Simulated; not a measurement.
Md3+, 98 electrons, occupied as [Rn] 5f12. Calculated with a radial shooting solver on a logarithmic mesh with Libxc functionals: scalar-relativistic Kohn-Sham, PBEsol, spin-polarised, spherical densities, point nucleus; open shells are filled with parallel spins first (spin-orbit coupling, left out, can overturn this in heavy ions).

Unscreened Slater integrals over Kohn-Sham orbitals (eV). They are taken over the spin-up orbitals. Empty in this configuration: 7s.

| integral | value |
|---|---|
| F0(5f,5f) | 24.071 |
| F2(5f,5f) | 11.941 |
| F4(5f,5f) | 7.8035 |
| F6(5f,5f) | 5.7336 |
| F0(5f,6p) | 18.420 |
| F2(5f,6p) | 7.9000 |
| G2(5f,6p) | 4.8950 |
| G4(5f,6p) | 3.6516 |
| F0(5f,6s) | 21.571 |
| G3(5f,6s) | 6.5287 |
| F0(5f,7s) | 10.715 |
| G3(5f,7s) | 0.65555 |
| F0(6p,6p) | 16.092 |
| F2(6p,6p) | 8.8178 |
| F0(6p,6s) | 17.700 |
| G1(6p,6s) | 10.721 |
| F0(6p,7s) | 10.224 |
| G1(6p,7s) | 1.2527 |
| F0(6s,6s) | 20.192 |
| F0(6s,7s) | 10.535 |
| G0(6s,7s) | 0.49334 |
| F0(7s,7s) | 8.5242 |

Derived for the open shells (J is the average intra-shell exchange parameter used in DFT+U). 5f: F4/F2 = 0.653, F6/F2 = 0.480, J = (286 F2 + 195 F4 + 250 F6)/6435 = 0.9899 eV.

Cost: the run behind this needed 0.56 s of wall time on one thread (processor not recorded).
